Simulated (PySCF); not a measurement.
Isomers of C8H8. Computed with TDDFT PBE0/def2-SVPD, vertical, gas phase, core orbitals frozen in the response (PySCF 2.14.0, density-fitted response routines). Geometries: GFN2-xTB; one conformer of each isolated species. Triplets are in the Tamm–Dancoff approximation.

A. `C#C[C@@]1(C=C)CC1=C`
B. `C#CCCC1=CC1=C`
C. `C=CC#C/C=C/C=C`

Lowest singlet levels (six at most, fewer where fewer were computed) with oscillator strengths:

1. 4.53 eV (f 0.029); 5.49 eV (f 0.001); 6.12 eV (f 0.001); 6.15 eV (f 0.024); 6.31 eV (f 0.004); 6.34 eV (f 0.106); T1 3.44 eV
2. 5.41 eV (f 0.004); 5.98 eV (f 0.081); 6.29 eV (f 0.016); 6.36 eV (f 0.022); 6.45 eV (f 0.037); 6.50 eV (f 0.003); T1 4.09 eV
3. 4.09 eV (f 1.114); 4.41 eV (f 0.000); 5.22 eV (f 0.003); 5.58 eV (f 0.002); 6.06 eV (f 0.115); 6.31 eV (f 0.002); T1 2.22 eV

Problem. Match each spectrum to its molecule.

Solution. 1 = B, 2 = A, 3 = C.
- A: S1 at 5.41 eV, HOMO→LUMO (90%); Löwdin shares by element: HOMO carbon 61% or more (atoms not listed hold the other 39%); LUMO carbon 61% or more (atoms not listed hold the other 39%); HOMO -7.00 and LUMO -0.27 eV.
- B: S1 at 4.53 eV, HOMO→LUMO (98%); Löwdin shares by element: HOMO carbon 88% or more; LUMO carbon 77% or more, hydrogen 8% or more; HOMO -5.99 and LUMO -0.35 eV; point group Cs.
- C: S1 at 4.09 eV, HOMO→LUMO (96%); Löwdin shares by element: HOMO carbon 55% or more (atoms not listed hold the other 45%); LUMO carbon 56% or more (atoms not listed hold the other 44%); HOMO -6.15 and LUMO -1.88 eV.

Run times: 3 timed runs behind this (TDDFT PBE0/def2-SVPD; inputs of 16 atoms) took 31 to 60 s of wall time each, on one thread of various Arm Neoverse processors. The hosts were shared with other jobs, which can slow a run.
